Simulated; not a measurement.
PBE exchange is replaced step by step with exact exchange (0 % is PBE, 25 % PBE0; no dispersion term), basis def2-SVP. System: In(OEt2)F3 (C4H10F3InO). Total charge 0; singlet. Geometry: PBE-D4/def2-SVP.

Geometry of the singlet:

Cartesian coordinates in Å:
```
In 2.254 -0.823 0.398
O 0.094 -0.163 0.160
C -0.023 0.995 -0.720
C 0.517 2.209 0.007
C -0.792 -1.283 -0.142
C -2.179 -1.063 0.432
H -1.096 1.118 -0.977
H 0.547 0.771 -1.648
H -0.116 2.464 0.880
H 1.550 2.036 0.378
H 0.538 3.078 -0.680
H -0.807 -1.437 -1.243
H -0.294 -2.157 0.324
H -2.691 -0.189 -0.019
H -2.806 -1.955 0.231
H -2.129 -0.915 1.529
F 2.586 -0.741 -1.554
F 1.781 -2.580 1.184
F 3.065 0.635 1.459
```

In the def2 sets In takes a core potential; there is no spin–orbit coupling.

```tsv
exact exchange (%)	HOMO (eV)	LUMO (eV)	gap (eV)
0	-7.43	-2.92	4.51
10	-8.11	-2.56	5.55
15	-8.45	-2.38	6.07
25	-9.13	-2.01	7.12
40	-10.14	-1.45	8.70
```

Cost: 5 timed runs behind this (inputs of 19 atoms) needed 1.8 to 3.4 s of wall time each (median 2.3 s), on one NVIDIA H100 GPU, with 2 threads of AMD EPYC 7R13. For example: PBE-D4/def2-SVP single point, 2.3 s. The hosts and some GPUs were shared, so the times are rough. The program was a development build.
